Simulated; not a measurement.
This geometry of C2H3OSi (7 atoms, charge 1, multiplicity 1) is a first-order saddle point.

All numbers below come from RKS CAM-B3LYP-D4/6-31G*.

```xyz
7
Properties=species:S:1:pos:R:3
C -0.741 1.617 -0.212
Si 0.231 0.335 0.364
C 0.750 -2.433 -0.065
O 0.832 -3.514 -0.368
H -0.513 2.072 -1.180
H -1.806 1.637 0.033
H 1.248 0.288 1.427
```

Task: Which two structures does it join? (They come from a converged band through this point; their orientation in space is the band's.)

Result: No bond is made or broken. The dihedral H6–C1–Si2–C3 goes from 0 to 180°. The two ends are copies of one structure, up to a mirror image or an exchange of like atoms.

First end point:

```xyz
7
Properties=species:S:1:pos:R:3
C -0.648 1.055 -0.356
Si 0.567 0.214 0.479
C 0.338 -1.624 0.028
O 0.169 -2.694 -0.264
H -0.755 2.135 -0.282
H -1.368 0.555 -0.998
H 1.697 0.358 1.393
```

Last end point:

```xyz
7
Properties=species:S:1:pos:R:3
C -0.648 1.056 -0.356
Si 0.568 0.214 0.478
C 0.338 -1.625 0.026
O 0.170 -2.696 -0.264
H -1.368 0.558 -1.000
H -0.756 2.135 -0.279
H 1.696 0.358 1.393
```

Task: How far does it lie above each of them?

Result: 36.7 kcal/mol above the first and 36.7 kcal/mol above the second. This is the barrier of this one path; another mechanism may lie lower. Limits of this set-up: the dipole of an ion depends on the origin.

Time of the run: 7.3 min on 1 thread of Arm Neoverse V2, on a shared host, peak memory 0.14 GiB.
